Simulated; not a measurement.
Isolated molecules relaxed with PBE0-D4/def2-TZVP; ΔE leaves out vibrations. CCSD(T)/CBS adds triple-zeta CCSD(T) − MP2 to the extrapolated MP2 energy (def2 sets, frozen cores). This one scheme is used for every species. Functionals use def2-TZVPP. B3LYP here is the variant with VWN-RPA as its local correlation; programs differ in this. HSE06 is defined as in plane-wave codes. For Br outer-core shells are correlated without core-valence functions, which leaves a few kJ/mol of doubt a bond. Scalar relativity is left out up to krypton. One conformer a species, not always the lowest.

`CC[SiH2]Br` + H–F → `CC[SiH2]F` + HBr  (ligand exchange at the Si–Br bond)

`CC[SiH2]Br`:

```xyz
11

C    -1.168   -0.900    0.026
C    -0.203    0.104    0.655
Si    1.119    0.656   -0.540
Br    2.484    2.115    0.447
H    -1.934   -1.211    0.740
H    -0.648   -1.801   -0.309
H    -1.681   -0.476   -0.841
H    -0.738    0.993    1.005
H     0.289   -0.324    1.533
H     1.949   -0.488   -0.993
H     0.530    1.333   -1.723
```

H–F:

```xyz
2

F    -0.231    0.217   -0.333
H     0.231   -0.217    0.333
```

`CC[SiH2]F`:

Cartesian coordinates in Å:
```
C -1.118 -0.493 -0.725
C 0.248 -0.665 -0.064
Si 0.888 0.875 0.758
F 1.027 2.043 -0.336
H -1.088 0.273 -1.504
H -1.458 -1.422 -1.189
H -1.878 -0.190 0.001
H 0.210 -1.449 0.703
H 0.992 -0.997 -0.795
H -0.056 1.364 1.797
H 2.232 0.661 1.353
```

HBr:

Cartesian coordinates in Å:
```
Br 0.143 -0.695 -0.033
H -0.143 0.695 0.033
```

```json
{"level": "LDA (SPW92)", "ΔE (kJ/mol)": "-34.7", "difference from CCSD(T)/CBS": "-1.7"}
{"level": "PBE-D4", "ΔE (kJ/mol)": "-30.1", "difference from CCSD(T)/CBS": "2.9"}
{"level": "revPBE-D4", "ΔE (kJ/mol)": "-28.2", "difference from CCSD(T)/CBS": "4.8"}
{"level": "BLYP-D4", "ΔE (kJ/mol)": "-43.4", "difference from CCSD(T)/CBS": "-10.4"}
{"level": "r2SCAN-D4", "ΔE (kJ/mol)": "-39.2", "difference from CCSD(T)/CBS": "-6.2"}
{"level": "B97M-V", "ΔE (kJ/mol)": "-46.9", "difference from CCSD(T)/CBS": "-13.9"}
{"level": "PBE0-D4", "ΔE (kJ/mol)": "-28.7", "difference from CCSD(T)/CBS": "4.3"}
{"level": "B3LYP-D4", "ΔE (kJ/mol)": "-42.0", "difference from CCSD(T)/CBS": "-9.0"}
{"level": "r2SCANh-D4", "ΔE (kJ/mol)": "-37.7", "difference from CCSD(T)/CBS": "-4.7"}
{"level": "r2SCAN0-D4", "ΔE (kJ/mol)": "-35.8", "difference from CCSD(T)/CBS": "-2.8"}
{"level": "HSE06-D4", "ΔE (kJ/mol)": "-28.1", "difference from CCSD(T)/CBS": "4.9"}
{"level": "BHLYP-D4", "ΔE (kJ/mol)": "-42.4", "difference from CCSD(T)/CBS": "-9.4"}
{"level": "CAM-B3LYP-D4", "ΔE (kJ/mol)": "-48.7", "difference from CCSD(T)/CBS": "-15.7"}
{"level": "ωB97X-V", "ΔE (kJ/mol)": "-40.3", "difference from CCSD(T)/CBS": "-7.3"}
{"level": "ωB97M-V", "ΔE (kJ/mol)": "-39.1", "difference from CCSD(T)/CBS": "-6.1"}
{"level": "B2PLYP", "ΔE (kJ/mol)": "-43.9", "difference from CCSD(T)/CBS": "-10.9"}
{"level": "PBE-QIDH", "ΔE (kJ/mol)": "-31.1", "difference from CCSD(T)/CBS": "1.9"}
{"level": "PBE", "ΔE (kJ/mol)": "-33.8", "difference from CCSD(T)/CBS": "-0.8"}
{"level": "revPBE", "ΔE (kJ/mol)": "-33.5", "difference from CCSD(T)/CBS": "-0.5"}
{"level": "r2SCAN", "ΔE (kJ/mol)": "-40.1", "difference from CCSD(T)/CBS": "-7.1"}
{"level": "B3LYP", "ΔE (kJ/mol)": "-48.1", "difference from CCSD(T)/CBS": "-15.1"}
{"level": "r2SCANh", "ΔE (kJ/mol)": "-38.8", "difference from CCSD(T)/CBS": "-5.8"}
{"level": "r2SCAN0", "ΔE (kJ/mol)": "-36.9", "difference from CCSD(T)/CBS": "-3.9"}
{"level": "HSE06", "ΔE (kJ/mol)": "-31.4", "difference from CCSD(T)/CBS": "1.6"}
{"level": "BHLYP", "ΔE (kJ/mol)": "-49.0", "difference from CCSD(T)/CBS": "-16.0"}
{"level": "CAM-B3LYP", "ΔE (kJ/mol)": "-52.3", "difference from CCSD(T)/CBS": "-19.3"}
{"level": "LC-ωPBE", "ΔE (kJ/mol)": "-39.2", "difference from CCSD(T)/CBS": "-6.2"}
{"level": "RPA@PBE/def2-TZVPP", "ΔE (kJ/mol)": "-43.4", "difference from CCSD(T)/CBS": "-10.4"}
{"level": "HF/def2-SVP", "ΔE (kJ/mol)": "-47.7", "difference from CCSD(T)/CBS": "-14.7"}
{"level": "MP2/def2-SVP", "ΔE (kJ/mol)": "-38.4", "difference from CCSD(T)/CBS": "-5.4"}
{"level": "CCSD(T)/def2-SVP", "ΔE (kJ/mol)": "-43.5", "difference from CCSD(T)/CBS": "-10.5"}
{"level": "HF/def2-TZVPP", "ΔE (kJ/mol)": "-51.4", "difference from CCSD(T)/CBS": "-18.4"}
{"level": "SCS-MP2/def2-TZVPP", "ΔE (kJ/mol)": "-39.6", "difference from CCSD(T)/CBS": "-6.6"}
{"level": "CCSD(T)/def2-TZVPP", "ΔE (kJ/mol)": "-38.5", "difference from CCSD(T)/CBS": "-5.5"}
{"level": "HF/def2-QZVPP", "ΔE (kJ/mol)": "-53.5", "difference from CCSD(T)/CBS": "-20.5"}
{"level": "MP2/def2-QZVPP", "ΔE (kJ/mol)": "-29.6", "difference from CCSD(T)/CBS": "3.4"}
{"level": "SCS-MP2/def2-QZVPP", "ΔE (kJ/mol)": "-37.4", "difference from CCSD(T)/CBS": "-4.4"}
{"level": "HF/CBS(def2)", "ΔE (kJ/mol)": "-53.8", "difference from CCSD(T)/CBS": "-20.8"}
{"level": "MP2/CBS(def2)", "ΔE (kJ/mol)": "-26.5", "difference from CCSD(T)/CBS": "6.5"}
{"level": "CCSD/CBS(def2)", "ΔE (kJ/mol)": "-35.5", "difference from CCSD(T)/CBS": "-2.5"}
{"level": "CCSD(T)/CBS", "ΔE (kJ/mol)": "-33.0", "difference from CCSD(T)/CBS": "0"}
```

Largest T1 diagnostic among the species: 0.010.

The D4 term adds +6.1 kJ/mol with B3LYP and +3.3 kJ/mol with PBE0; it sums over pairs of atoms, weighted by their polarisabilities, and B3LYP, whose exchange is more repulsive, gets the larger term. At CCSD(T), def2-SVP lies −10.5 kJ/mol from the extrapolated value and def2-TZVPP −5.5 kJ/mol.

CCSD(T)/CBS has its own doubt, a few kJ/mol and more with outer-core shells, so smaller differences from it don't rank the levels.

Wall-clock times of runs on species here (2 to 11 atoms): BLYP-D4/def2-TZVPP single point (4 runs), 0.15 to 2.1 s each on 2 to 4 threads; BHLYP-D4/def2-TZVPP single point (4 runs), 0.2 to 3.1 s each on 2 to 4 threads; r2SCAN-D4/def2-TZVPP single point (4 runs), 0.5 to 4.6 s each on 2 to 4 threads; CCSD(T)/def2-SVP single point (4 runs), 0.15 to 4.5 s each on 2 to 4 threads; wB97M-V/def2-TZVPP single point (4 runs), 0.55 to 12 s each on 2 to 4 threads; PBE0-D4/def2-TZVP vibrational analysis (4 runs), 1.2 s to 1.9 min each on 2 to 4 threads, plus one NVIDIA H100 GPU for one of the runs. They ran on AMD EPYC 7R13 or Intel Xeon Platinum 8581C (where recorded). Some hosts and some GPUs were shared, so the times are rough. The program was a development build.
